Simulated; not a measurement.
All-electron atom: Th2+ in [Rn] 5f0.5 6d1 7p0.5 (fractional occupations, a model configuration). All-electron calculation, Dirac Kohn-Sham, PBE, spin-unpolarised, spherical densities, point nucleus; open shells fill j = l - 1/2 first. Program: a radial shooting solver on a logarithmic mesh with Libxc functionals.

Normalised radial functions P(r) = r R(r) (large component), r in bohr:

```
   r/bohr * 5f5/2 (the largest magnitude, 0.835, reaches the edge; | marks zero)
 0.001453                             *
 0.002002                             *
 0.002757                             *
 0.003796                             *
 0.005228                             *
 0.007199                             *
 0.009914                             *
  0.01365                             *
   0.0188                             *
  0.02589                             *
  0.03566                             *
  0.04911                             |*
  0.06762                             | *
  0.09313                             |   *
   0.1282                             |      *
   0.1766                             |          *
   0.2432                             |            *
   0.3349                             |         *
   0.4613                             *
   0.6352               *             |
   0.8748     *                       |
    1.205  *                          |
    1.659      *                      |
    2.285              *              |
    3.146                     *       |
    4.333                          *  |
    5.967                            *|
    8.217                             *
    11.32                             *
```

5f5/2: eigenvalue -16.329 eV, 1 radial node at r = 0.458 bohr, <r> = 1.57 bohr, 90 % of the charge inside 2.54 bohr.

Run time: the calculation behind this needed 0.31 s of wall time on one thread of Arm Neoverse N1. The host was shared with other jobs.
